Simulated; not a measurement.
The gradient vanishes at this geometry of [SiH2]+.

```xyz
3

Si    -0.3659     0.0000     0.0000
H      0.3758     0.0000     1.2858
H      0.3758     0.0000    -1.2858
```
Charge +1, spin multiplicity 2.

Question: Minimum or saddle, according to frozen-core CCSD(T)/def2-TZVP, unrestricted?

Answer: Minimum. Modes (cm⁻¹): 909, 2189, 2267. At this point <S²> of the reference = 0.76.
